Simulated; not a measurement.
All-electron atom: Bk+ in [Rn] 5f8 7s2 (not the ground configuration). Method: Dirac Kohn-Sham, PBE, spin-unpolarised, spherical densities, finite nucleus; open shells fill j = l - 1/2 first; Fermi nuclear charge, rms radius 5.82 fm (estimated from 0.836 A^(1/3) + 0.57 fm); computed with a radial shooting solver on a logarithmic mesh with Libxc functionals.

Radial electron density D(r) = 4 pi r^2 rho(r):

```
   r/bohr * D(r) (the largest magnitude, 190, reaches the edge; | marks zero)
 0.002146 |                    *
 0.002518 |                        *
 0.002931 |                           *
  0.00344 |                               *
 0.004037 |                                   *
 0.004737 |                                      *
 0.005515 |                                         *
 0.006472 |                                           *
 0.007595 |                                            *
 0.008913 |                                            *
  0.01038 |                                           *
  0.01218 |                                         *
  0.01429 |                                       *
  0.01677 |                                      *
  0.01968 |                                       *
  0.02291 |                                          *
  0.02688 |                                               *
  0.03155 |                                                   *
  0.03702 |                                                      *
   0.0431 |                                                     *
  0.05058 |                                                  *
  0.05935 |                                              *
  0.06965 |                                            *
  0.08108 |                                              *
  0.09515 |                                                   *
   0.1117 |                                                     *
    0.131 |                                                 *
   0.1525 |                                         *
    0.179 |                                  *
   0.2101 |                                  *
   0.2465 |                                      *
    0.287 |                                      *
   0.3368 |                               *
   0.3952 |                      *
   0.4638 |               *
   0.5443 |             *
   0.6336 |            *
   0.7436 |           *
   0.8726 |        *
    1.024 |      *
    1.192 |    *
    1.399 |   *
    1.642 |  *
    1.927 | *
    2.243 |*
    2.632 |*
    3.089 *
    3.625 *
     4.22 *
    4.952 *
    5.811 *
    6.819 *
    7.939 *
    9.316 *
```

D(r) has 4 maxima, at r = 0.00797, 0.0388, 0.109, 0.267 bohr, and minima at 0.0168, 0.0685, 0.192 bohr, inside which lie 2.11, 10.83, 30.24 electrons.

Time and hardware: the calculation behind this took 0.28 s of wall time on one thread of Arm Neoverse N1. The host was shared, so the time is rough.
